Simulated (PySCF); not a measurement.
Worked example: dipole moment from atomic charges

In(Cl)2(NHMe) (CH4Cl2InN), SMILES C[NH][In]([Cl])[Cl]. Atoms are numbered in the order given.

```xyz
9

In    -0.0632    -0.0696     0.0836
Cl    -0.3700    -1.0180     2.1990
Cl     1.3044     1.8247    -0.0882
N     -0.6990    -0.9492    -1.6110
C     -0.7234    -0.2833    -2.9010
H     -1.4217    -1.6576    -1.5025
H     -1.6901     0.1994    -3.1427
H     -0.4954    -0.9989    -3.7125
H      0.0508     0.4990    -2.9378
```
Charge 0, spin multiplicity 1.

Geometry optimised at r2SCAN-D4/def2-SVP. The structure was generated by enumeration; whether it is a known compound was not checked. The def2 effective core potentials stand for the cores of In; spin–orbit coupling is left out. One conformer was computed; it need not be the lowest.

Charges (e) from PySCF with PBE/def2-TZVP:

```csv
atom,Mulliken,ESP fit
In1,0.788,0.634
Cl2,-0.335,-0.267
Cl3,-0.342,-0.254
N4,-0.450,-0.570
C5,-0.275,0.044
H6,0.224,0.291
H7,0.123,0.030
H8,0.129,0.044
H9,0.138,0.047
```

The dipole moment of the full density is 3.26 D.

Task: What dipole moment does each set of point charges give, and which comes closer to that of the density?

Result: 
μ = Σ q r, and 1 e Å = 4.8032 D.
Mulliken: Σ q r = (-0.442, -0.240, -0.725) e Å, |μ| = 4.24 D.
ESP fit: Σ q r = (-0.390, -0.204, -0.554) e Å, |μ| = 3.40 D.
ESP fit comes closer in size. Point charges leave out the atoms' own dipoles (lone pairs, polarised bonds); fits to the potential absorb them, partitions of the density don't.
